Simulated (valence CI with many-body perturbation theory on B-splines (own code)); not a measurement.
## Sensitivity of CI+MBPT for Sc XVI

Computed by relativistic CI+MBPT: four valence electrons over a frozen Dirac-Fock core [He], a basis of 6 s, 6 p, 5 d, 3 f, 1 g functions for each j, with the one-electron correlation potential Σ1 (screened to all orders), the two-electron term Σ2, the three-electron term Σ3, Breit, model QED; selected single and double excitations, second order for the rest, scaled by the run's own slope (own B-spline code, finite nucleus).

No measured levels were compared; by estimate levels of excited configurations hold to 0.05 to 0.15 % of their energy, terms of the ground configuration to about 0.5 %.

The reference run has the lowest level 2s2 2p2 3P_0 and an ionisation energy of 1009.48 eV. Its largest variational space holds 11808 state functions.

Changed runs:
A. core polarisation of operators on → off
B. correlating orbitals by l 3 3 3 2 1 → 4 4 3 0 0; Davidson tolerance 2e-05 → 0.0003
C. factor on the speed of light 1 → 100; QED terms on → off
D. scale of Σ1 1 → 0 (bad on purpose)

Excitation energies of the reference run in cm⁻¹, and shifts in cm⁻¹:

```
                 Level  Reference  A      B       C      D
          2s2 2p2 3P_1      22942  0    -42  -22941    -55
          2s2 2p2 3P_2      45042  0    +62  -45037    -87
          2s2 2p2 1D_2     123693  0  +1314  -42582   -122
          2s2 2p2 1S_0     219104  0  +1031  -48301    -88
          2s 2p3 5S°_2     303056  0  -1469  -71079  +1147
          2s 2p3 3D°_2     536831  0   +940  -67893  +1126
          2s 2p3 3D°_1     537934  0   +957  -68995  +1125
          2s 2p3 3D°_3     542240  0   +954  -73301  +1104
          2s 2p3 3P°_0     629029  0   +735  -75887  +1083
          2s 2p3 3P°_1     630697  0   +744  -77555  +1077
          2s 2p3 3P°_2     634844  0   +753  -81701  +1062
          2s 2p3 3S°_1     782955  0  +1272  -72523  +1145
Ionisation energy (eV)    1009.48  0  -0.15   -2.85  -0.28
```

No effect on these energies: A.

Time and hardware: 5 timed runs behind this took 5.3 to 7.1 s of wall time each (median 6.8 s), on one thread of AMD EPYC 9R45 (Zen 5). The hosts were shared with other jobs, which can slow a run.
